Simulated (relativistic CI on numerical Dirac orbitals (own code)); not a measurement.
# Sensitivity of the levels of Lr⁶⁵⁺ to α and to the nuclear radius

Calculated at this level of theory: Dirac-Coulomb-Breit CI, separate exchange-only KLI orbitals for each configuration, derivatives by finite differences, unscaled Slater integrals, QED left out (own radial code, finite nucleus).

Configurations in the expansion (outside the closed core [Ar] 3d10): 4s²4p⁶4d², 4s²4p⁶4d4f, 4s²4p⁵4d³, 4s²4p⁶4f², 4s²4p⁴4d⁴, 4s4p⁶4d²4f, 4p⁶4d⁴, 4s²4p⁶4f5s. Levels of other configurations are missing.

With x = (α/α₀)² − 1 an excitation energy changes as ω = ω₀ + qx; K = 2q/ω₀ is the relative enhancement. Terms are leading LS components, so labels can repeat. The field-shift factor is F = δν/δ⟨r²⟩ for the transition from the lowest level.

Lowest level 4s²4p⁶4d² ³F2.

```
         Level  ω₀ (cm⁻¹)   q (cm⁻¹)      K  F (GHz/fm²)
 4s²4p⁶4d² ³P0     112695      11510  0.204        0.558
 4s²4p⁶4d² ³F3     841233     897200   2.13          130
 4s²4p⁶4d² ³P2     891023     898400   2.02          131
 4s²4p⁶4d² ³P1     912068     902300   1.98          132
 4s²4p⁶4d² ¹G4     916533     897400   1.96          133
 4s²4p⁶4d² ³F4    1723374  1.794e+06   2.08          261
 4s²4p⁶4d² ¹D2    1762243  1.799e+06   2.04          264
 4s²4p⁶4d² ¹S0    1867809  1.801e+06   1.93          264
4s²4p⁵4d³ ³D°2    2218938     190200  0.171          161
4s²4p⁵4d³ ³P°1    2258192     205500  0.182          168
4s²4p⁵4d³ ³P°0    2266260     189200  0.167          169
4s²4p⁵4d³ ³F°3    2281751     187800  0.165          159
4s²4p⁵4d³ ⁵F°3    2996817  1.079e+06   0.72          289
```

At this charge energies of transitions that change n are usually good to better than 1 %, and those within a shell (Δn = 0) to a few per cent.
